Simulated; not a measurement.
Consider the redistribution: `F[SiH2][CH2][SnH2][F]` + `BC(=C)C` → `C=C(C)[SiH2]F` + `B[CH2][SnH2][F]`.

Program: an electronic-structure code. Geometries: PBE0-D4/def2-TZVP. ΔE: electronic, gas phase. CCSD(T)/CBS is the MP2 limit (def2-TZVPP, def2-QZVPP) plus CCSD(T) − MP2 in def2-TZVPP, frozen cores. Functionals use def2-TZVPP. B3LYP here is the variant with VWN-RPA as its local correlation; programs differ in this. Elements past krypton have def2 core potentials. For Sn outer-core shells are correlated without core-valence functions, which leaves a few kJ/mol of doubt a bond. One conformer a species, not always the lowest.

`F[SiH2][CH2][SnH2][F]`:

```xyz
11

F    -2.794    1.047   -0.176
Si   -1.403    0.406   -0.661
C    -0.276    0.278    0.812
Sn    1.614   -0.563    0.306
F     1.414   -0.881   -1.592
H    -0.841    1.311   -1.688
H    -1.710   -0.932   -1.216
H    -0.736   -0.350    1.579
H    -0.107    1.270    1.239
H     1.911   -2.101    0.972
H     2.927    0.515    0.426
```

`BC(=C)C`:

```xyz
11

B     1.366    0.399   -0.659
C    -0.012    0.140   -0.021
C    -0.831    1.193    0.125
C    -0.425   -1.234    0.419
H     2.151   -0.489   -0.833
H     1.659    1.512   -0.991
H    -1.824    1.105    0.562
H    -0.525    2.184   -0.193
H    -0.388   -1.937   -0.419
H     0.264   -1.623    1.174
H    -1.434   -1.251    0.836
```

`C=C(C)[SiH2]F`:

Z-matrix (Å, degrees):
```
C
C 1 1.500
H 1 1.093 2 111.3
H 1 1.095 2 111.3 3 120.6
H 1 1.095 2 111.3 3 -120.6
Si 2 1.857 1 118.2 3 179.9
C 2 1.332 1 122.6 3 -0.1
F 6 1.602 2 109.3 1 -179.9
H 6 1.486 2 111.3 1 61.0
H 6 1.486 2 111.3 1 -60.9
H 7 1.085 2 121.9 1 -180.0
H 7 1.088 2 121.5 1 0.0
```

`B[CH2][SnH2][F]`:

Cartesian coordinates in Å:
```
B 0.066 -0.854 1.318
C -0.094 0.581 0.849
Sn -0.126 0.196 -1.294
F 1.607 0.815 -1.856
H 1.153 -1.355 1.376
H -0.899 -1.534 1.532
H -1.035 1.098 1.041
H 0.765 1.252 0.915
H -0.196 -1.424 -1.810
H -1.240 1.224 -2.070
```

| level | ΔE (kJ/mol) | difference from CCSD(T)/CBS |
| --- | --- | --- |
| PBE-D4 | -1.7 | -5.8 |
| r2SCAN-D4 | 0.0 | -4.1 |
| PBE0-D4 | 0.6 | -3.5 |
| B3LYP-D4 | 2.4 | -1.7 |
| ωB97X-V | 4.9 | 0.8 |
| ωB97M-V | 3.7 | -0.4 |
| B2PLYP | 4.0 | -0.1 |
| r2SCAN | 0.1 | -4.0 |
| PBE0 | 0.9 | -3.2 |
| B3LYP | 3.1 | -1.0 |
| CCSD/def2-TZVPP | 4.7 | 0.6 |
| CCSD(T)/def2-TZVPP | 3.9 | -0.2 |
| HF/def2-QZVPP | 11.3 | 7.2 |
| MP2/def2-QZVPP | 3.8 | -0.3 |
| SCS-MP2/def2-QZVPP | 5.5 | 1.4 |
| HF/CBS(def2) | 11.4 | 7.3 |
| CCSD(T)/CBS | 4.1 | 0 |

Largest T1 diagnostic among the species: 0.013.

In def2-TZVPP, CCSD(T) changes the Hartree–Fock value by −7.2 kJ/mol (the triples alone add −0.8 kJ/mol) and MP2 changes it by −7.5 kJ/mol.

CCSD(T)/CBS has its own doubt, a few kJ/mol and more with outer-core shells, so smaller differences from it don't rank the levels.

Wall times of runs on species here (10 to 12 atoms): PBE0-D4/def2-TZVPP single point (4 runs), 1.4 to 6 s each on 2 to 4 threads; B3LYP-D4/def2-TZVPP single point (4 runs), 2 to 9.5 s each on 2 to 4 threads; wB97X-V/def2-TZVPP single point (4 runs), 3.7 to 14 s each on 2 to 4 threads; B97M-V/def2-TZVPP single point, 10 s on 2 threads; PBE0-D4/def2-TZVP relaxation (4 runs), 19 to 38 s each on 2 to 4 threads, plus one NVIDIA H100 GPU for one of the runs; PBE0-D4/def2-TZVP vibrational analysis, 2 min on 2 threads. They ran on various AMD EPYC, Arm Neoverse and Intel Xeon processors. The hosts and some GPUs were shared with other jobs. The program was a development build.
